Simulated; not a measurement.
Values are calculated unless marked as measured or tabulated.
Correlation energies from several functionals, in hartree. Species: Ra [Rn] 7s2; Ho49+ [Ar]; Ce4+ [Xe]. Code: a radial shooting solver on a logarithmic mesh with Libxc functionals. Model: non-relativistic Kohn-Sham, exchange-only B88, spin-polarised, spherical densities, point nucleus. Every spin shell is full or empty, so the densities are truly spherical. Functionals are evaluated on that one density, not self-consistently.

functional	Ra	Ho49+	Ce4+
PW92	-9.1803	-2.2903	-5.4014
VWN5	-9.2162	-2.2978	-5.4244
PBE	-5.4244	-0.89601	-3.0230
PW91	-5.8169	-1.0642	-3.2699
OP (B88)	-4.6588	-0.95640	-2.7616
TPSS	-5.4228	-0.90139	-3.0248
SCAN	-5.4660	-0.90128	-3.0147
Tao-Mo	-5.3055	-0.84650	-2.9276

Run times: 3 timed runs behind this took 0.17 to 0.43 s of wall time each, on one thread (processor not recorded).
